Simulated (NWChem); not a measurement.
```csv
,SMILES,formula,geometry optimised at
A,CC(Cl)Cl,C2H4Cl2,PBE0/def2-SVP
B,NBF,BNH3F,PBE0/def2-SVP
C,[NH2][GaH][F],GaNH3F,PBE0/def2-SVP
D,[NH2][InH][F],InNH3F,PBE0/def2-SVP
```

Problem. Rank by static isotropic polarisability, lowest first, as NWChem gives it at PBE0/def2-SVPD; def2 core potentials past Kr. Flexible species stand in one conformer each, which need not be the lowest.

Solution. B (25.1 bohr³), C (36.6 bohr³), D (44.0 bohr³), A (54.7 bohr³)
